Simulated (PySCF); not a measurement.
Isomers of C6H15OP, mass 134.086 u with the commonest isotopes. The calculation used PBE0/pcSseg-1 in PySCF (dipole) on a GFN2-xTB geometry, gas phase. One conformer each, none proved a minimum here; rigid rotors.

Question: Order these by out-of-plane moment Σ m c² = (Ia + Ib − Ic)/2, smallest first.
A. `[CH3:1][CH2:2][C@@H:3]([CH3:4])[P@H:5](=[O:6])[CH2:7][CH3:8]` with C1–C2–C3–C4 -179°, C2–C3–P5–O6 -47°, C3–P5–C7–C8 -172°
B. `[CH3:1][CH2:2][P@H:3](=[O:4])[CH2:5][CH:6]([CH3:7])[CH3:8]` with C1–C2–P3–O4 -178°, C2–P3–C5–C6 169°, P3–C5–C6–C7 62°
C. `[CH3:1][CH2:2][CH2:3][P:4]([CH2:5][CH3:6])[CH2:7][OH:8]` with C1–C2–C3–P4 -176°, C2–C3–P4–C5 -84°, C3–P4–C5–C6 -176°, C3–P4–C7–O8 -69°, P4–C7–O8–H -60°
D. `[CH3:1][CH2:2][C:3]([CH3:4])([CH3:5])[P@@H:6]([CH3:7])=[O:8]` with C1–C2–C3–C4 -174°, C2–C3–P6–C7 -172°
E. `[CH3:1][CH:2]([CH3:3])[CH2:4][P:5]([CH3:6])([CH3:7])=[O:8]` with C1–C2–C4–P5 178°, C2–C4–P5–C6 -50°
F. `[CH3:1][CH2:2][P:3](=[O:4])([CH2:5][CH3:6])[CH2:7][CH3:8]` with C1–C2–P3–O4 -56°, C2–P3–C5–C6 -177°, C2–P3–C7–C8 56°

Answer: C (29.63 u·Å²), B (50.81 u·Å²), A (53.99 u·Å²), F (75.43 u·Å²), E (76.65 u·Å²), D (80.61 u·Å²).

Question: Order these by rotational constant A, largest first.
A. `[CH3:1][CH2:2][P:3](=[O:4])([CH2:5][CH3:6])[CH2:7][CH3:8]` with C1–C2–P3–O4 -56°, C2–P3–C5–C6 -177°, C2–P3–C7–C8 56°
B. `[CH3:1][CH2:2][CH2:3][P:4]([CH2:5][CH3:6])[CH2:7][OH:8]` with C1–C2–C3–P4 -176°, C2–C3–P4–C5 -84°, C3–P4–C5–C6 -176°, C3–P4–C7–O8 -69°, P4–C7–O8–H -60°
C. `[CH3:1][CH2:2][C:3]([CH3:4])([CH3:5])[P@@H:6]([CH3:7])=[O:8]` with C1–C2–C3–C4 -174°, C2–C3–P6–C7 -172°
D. `[CH3:1][CH2:2][C@@H:3]([CH3:4])[P@H:5](=[O:6])[CH2:7][CH3:8]` with C1–C2–C3–C4 -179°, C2–C3–P5–O6 -47°, C3–P5–C7–C8 -172°

Answer: D (2679 MHz), C (2096 MHz), A (2011 MHz), B (1849 MHz).

Question: Order these by rotational constant C, smallest first.
A. `[CH3:1][CH2:2][C@@H:3]([CH3:4])[P@H:5](=[O:6])[CH2:7][CH3:8]` with C1–C2–C3–C4 -179°, C2–C3–P5–O6 -47°, C3–P5–C7–C8 -172°
B. `[CH3:1][CH2:2][CH2:3][P:4]([CH2:5][CH3:6])[CH2:7][OH:8]` with C1–C2–C3–P4 -176°, C2–C3–P4–C5 -84°, C3–P4–C5–C6 -176°, C3–P4–C7–O8 -69°, P4–C7–O8–H -60°
C. `[CH3:1][CH2:2][C:3]([CH3:4])([CH3:5])[P@@H:6]([CH3:7])=[O:8]` with C1–C2–C3–C4 -174°, C2–C3–P6–C7 -172°
D. `[CH3:1][CH:2]([CH3:3])[CH2:4][P:5]([CH3:6])([CH3:7])=[O:8]` with C1–C2–C4–P5 178°, C2–C4–P5–C6 -50°
E. `[CH3:1][CH2:2][P:3](=[O:4])([CH2:5][CH3:6])[CH2:7][CH3:8]` with C1–C2–P3–O4 -56°, C2–P3–C5–C6 -177°, C2–P3–C7–C8 56°
F. `[CH3:1][CH2:2][P@H:3](=[O:4])[CH2:5][CH:6]([CH3:7])[CH3:8]` with C1–C2–P3–O4 -178°, C2–P3–C5–C6 169°, P3–C5–C6–C7 62°

Answer: B (716.1 MHz), F (816.5 MHz), A (920.9 MHz), D (960.7 MHz), E (1062 MHz), C (1178 MHz).

```
                SMILES  point group  Ia (u·Å²)  Ib (u·Å²)  Ic (u·Å²)      κ  μa (D)  μb (D)  μc (D)
CC[C@@H](C)[P@H](=O)CC           C1     188.63     468.12     548.77  -0.82    0.13    1.99    3.09
         CCP(=O)(CC)CC      near Cs     251.35     375.29     475.79  -0.40    0.11    2.86    2.76
     CC[P@H](=O)CC(C)C           C1     189.86     530.73     618.96  -0.85    0.45    3.68    1.12
            CCCP(CC)CO           C1     273.34     491.66     705.75  -0.45    0.35    1.21    0.20
  CCC(C)(C)[P@@H](C)=O           C1     241.06     349.09     428.92  -0.41    0.82    3.26    1.84
       CC(C)CP(C)(C)=O           C1     188.76     490.62     526.08  -0.92    0.84    3.26    2.13
```

Run times: 6 timed runs behind this (PBE0/pcSseg-1 NMR shielding; inputs of 23 atoms) took 38 s to 2.6 min of wall time each (median 45 s), on one thread of Arm Neoverse V2 (where recorded). Some hosts were shared, so the times are rough.
